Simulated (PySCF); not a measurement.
Isomers of C7H10, one GFN2-xTB conformer each. Single-point energies are computed at PBE0/pcSseg-1 (PySCF, gas phase, no added dispersion term), electronic only.

```csv
SMILES,GFN2-xTB relative energy (kJ/mol)
C=CC(C=C)=CC,0.0
C=C=C(C)C1CC1,7.8
C=C(C)[C@@H]1[C@@H]2C[C@@H]21,40.6
```

Conformers: `[CH2:1]=[CH:2][C:3]([CH:4]=[CH2:5])=[CH:6][CH3:7]` with C1–C2–C3–C4 -14°, C2–C3–C4–C5 -48°; `[CH2:1]=[C:2]=[C:3]([CH3:4])[CH:5]1[CH2:6][CH2:7]1` with C2–C3–C5–C6 -37°; `[CH2:1]=[C:2]([CH3:3])[C@@H:4]1[C@@H:5]2[CH2:6][C@H:7]12` with C1–C2–C4–C5 104°.

Problem. What does PBE0/pcSseg-1 give for the same structures?

Solution. 
| SMILES | PBE0/pcSseg-1 E (Eh) | PBE0/pcSseg-1 (kJ/mol) | GFN2-xTB (kJ/mol) | point group |
| --- | --- | --- | --- | --- |
| C=CC(C=C)=CC | -272.32509 | 0.0 | 0.0 | C1 |
| C=C=C(C)C1CC1 | -272.30236 | 59.7 | 7.8 | – |
| C=C(C)[C@@H]1[C@@H]2C[C@@H]21 | -272.29512 | 78.7 | 40.6 | C1 |

Both levels put the same isomer lowest; measured from each level's own lowest isomer, the values differ by up to 51.9 kJ/mol (C=C=C(C)C1CC1: 7.8 against 59.7). As drawn, the highest has a three-membered ring, which the lowest lacks.

Problem. Which frontier levels, dipoles and rotational constants go with these structures?

Solution. 
| SMILES | HOMO (eV, PBE0/pcSseg-1) | LUMO (eV) | dipole (D) | A, B, C (MHz) |
| --- | --- | --- | --- | --- |
| C=CC(C=C)=CC | -6.25 | -0.67 | 0.63 | 3955, 2014, 1397 |
| C=C=C(C)C1CC1 | -6.50 | 0.57 | 0.62 | 3448, 2275, 1566 |
| C=C(C)[C@@H]1[C@@H]2C[C@@H]21 | -7.07 | 0.56 | 0.87 | 4996, 2164, 1874 |

Run times: 3 timed runs behind this (PBE0/pcSseg-1 NMR shielding; inputs of 17 atoms) needed 20 to 21 s of wall time each, on one thread of Arm Neoverse V1 (where recorded). Some hosts were shared with other jobs.
